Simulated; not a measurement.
Values are calculated unless marked as measured or tabulated.
Removal energies from the thorium ion Th4+, [Rn], by Delta-SCF beside the eigenvalue of the level emptied. Code: a radial shooting solver on a logarithmic mesh with Libxc functionals. Model: non-relativistic Kohn-Sham, PBE, spin-polarised, spherical densities, point nucleus. Open shells are filled with parallel spins first.

| removed from | final configuration | Delta-SCF (eV) | -eigenvalue (eV) |
|---|---|---|---|
| 6p | [Hg] 6p5 | 59.551 | 53.949 |
| 6s | [Xe] 4f14 5d10 6s1 6p6 | 73.752 | 67.691 |
| 5d | [Xe] 4f14 5d9 6s2 6p6 | 140.95 | 131.28 |
| 5p | [Kr] 4d10 4f14 5s2 5p5 5d10 6s2 6p6 | 222.46 | 211.98 |

Cost: 5 timed runs behind this took 0.17 to 0.21 s of wall time each (median 0.18 s), on one thread (processor not recorded).
